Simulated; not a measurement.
Input (CCSD(T)/aug-cc-pVDZ):

Input:
```yaml
crystal:
  periodic: [false, false, false]
  atoms:
    - {symbol: N, position_ang: [0.31261472, 1.25451090, -0.39641471]}
    - {symbol: H, position_ang: [0.18725928, 0.25330699, -0.16296087]}
    - {symbol: H, position_ang: [-0.50712005, 1.58855477, -0.90975843]}
    - {symbol: H, position_ang: [1.14800761, 1.37990138, -0.97317105]}
    - {symbol: F, position_ang: [-0.35123797, -1.28732517, 0.42712043]}
    - {symbol: H, position_ang: [-0.26783118, -2.21185749, 0.50966478]}
    - {symbol: H, position_ang: [0.41252304, 1.79444460, 0.46704467]}
basis:
  gaussian:
    orbitals: aug-cc-pVDZ
total_charge: 1
magnetization: {spin_polarized: false}
correlation: {method: ccsd_t, electrons: outside_noble_gas}
output: {forces: true}
```

End of the output:

```
mean field evaluation 1: about -4255.4316 eV, gradient 6.0e1 eV
mean field evaluation 2: about -4255.4299 eV, gradient 6.0e1 eV
mean field evaluation 4: about -4261.2347 eV, gradient 2.8e0 eV
mean field evaluation 8: about -4261.2600 eV, gradient 1.3e-4 eV
mean field evaluation 16: about -4261.2621 eV, gradient 1.9e-1 eV
mean field -4261.25999432 eV, -156.5984164054 hartree, gradient 9.7e-7 eV, S^2 0.000000; 0 other end points of the search recorded, 0 dependent functions left out
2 core orbitals not correlated
reference -4261.25999432 eV, -156.5984164054 hartree; 8, 8 occupied and 81, 81 virtual orbitals, 854 factors
densities: 0.45 GiB planned
second order -11.34761147 eV of doubles, -0.00000000 eV of singles
coupled cluster: 0.32 GiB planned
cycle   1  -11.65255468 eV  change   -3.0e-1 eV  update   6.2e-2
cycle   2  -11.86607972 eV  change   -2.1e-1 eV  update   1.7e-2
cycle   3  -11.92634034 eV  change   -6.0e-2 eV  update   7.9e-3
cycle   4  -11.92462496 eV  change    1.7e-3 eV  update   1.3e-3
cycle   5  -11.92472566 eV  change   -1.0e-4 eV  update   4.0e-4
cycle   6  -11.92496102 eV  change   -2.4e-4 eV  update   1.0e-4
cycle   7  -11.92496638 eV  change   -5.4e-6 eV  update   3.5e-5
cycle   8  -11.92495989 eV  change    6.5e-6 eV  update   1.2e-5
perturbative correction -0.24286554 eV, -0.0089251440 hartree
the calculation of the forces begins
Total energy: -4273.42781975 eV, -157.0455757423 hartree
Atom 0 at     0.312615     1.254511    -0.396415 Å, force    -0.022546    -0.152998     0.037939 eV/Å
Atom 1 at     0.187259     0.253307    -0.162961 Å, force     0.006262    -0.006015    -0.003283 eV/Å
Atom 2 at    -0.507120     1.588555    -0.909758 Å, force    -0.159684     0.076321    -0.107566 eV/Å
Atom 3 at     1.148008     1.379901    -0.973171 Å, force     0.166683     0.028920    -0.115662 eV/Å
Atom 4 at    -0.351238    -1.287325     0.427120 Å, force    -0.004534    -0.157717     0.026614 eV/Å
Atom 5 at    -0.267831    -2.211857     0.509665 Å, force    -0.010995     0.093862    -0.006692 eV/Å
Atom 6 at     0.412523     1.794445     0.467045 Å, force     0.024815     0.117627     0.168649 eV/Å
Dipole moment:     0.301712     0.688378    -0.304471 e Å
```

It need not be the lowest isomer of its formula.
